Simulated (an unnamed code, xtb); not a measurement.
One start relaxed at several levels (xtb for GFN2-xTB, else the unnamed code in def2-TZVP; correlated levels with the program's default frozen cores; the unnamed code runs restricted): Al(Me)2F (intended: SMILES [CH3][Al]([CH3])[F]), torsions set: C2-Al1-C6-H7 = -60 deg, C6-Al1-C2-H3 = 120 deg.

```xyz
10

Al    -0.3914    -0.5058     0.1048
C     -0.4665     0.3082    -1.7078
H     -0.1996    -0.4064    -2.4899
H      0.2232     1.1496    -1.8143
H     -1.4686     0.6874    -1.9328
C      0.7464     0.0572     1.6341
H      1.8123    -0.0003     1.3955
H      0.5915    -0.5770     2.5114
H      0.5456     1.0894     1.9306
F     -1.3929    -1.8025     0.3684
```
Charge 0, spin multiplicity 1.

MP2 started from a stationary point reached with B3LYP (VWN5)/def2-TZVP. Bonds are judged by distance (1.2 times the sum of covalent radii, 1.32 for bridging hydrogen, 1.5 where pieces are held stiffly; atoms across a flat four-ring of two O, N, S or halogen bridges, and doubly bridged s-block atoms, are not joined).

| level | first stationary point | lowering from it (kcal/mol) | final structure | point group | Al–C bonds (Å) | Al–F bonds (Å) | C–H bonds (Å) | lowest mode (cm⁻¹) | rough cost (core-s, shared machine) |
|---|---|---|---|---|---|---|---|---|---|
| GFN2-xTB | very flat minimum (lowest mode 20 cm⁻¹; its symmetry is not resolved) | 0.0 | same bonds | Cs | 1.988 to 1.989 | 1.660 | 1.091 to 1.095 | 20 | - |
| PBE | minimum | 0.0 | same bonds | Cs | 1.955 | 1.678 | 1.099 to 1.102 | 26 | 200 |
| B3LYP (VWN5) | very flat minimum (lowest mode 7 cm⁻¹; its symmetry is not resolved) | 0.0 | same bonds | Cs | 1.950 | 1.665 | 1.092 to 1.095 | 7 | 400 |
| MP2 | very flat minimum (lowest mode 9i cm⁻¹; its symmetry is not resolved) | 0.0 | same bonds | Cs | 1.949 | 1.664 | 1.091 to 1.094 | 9i | 900 (from a pre-relaxed start) |
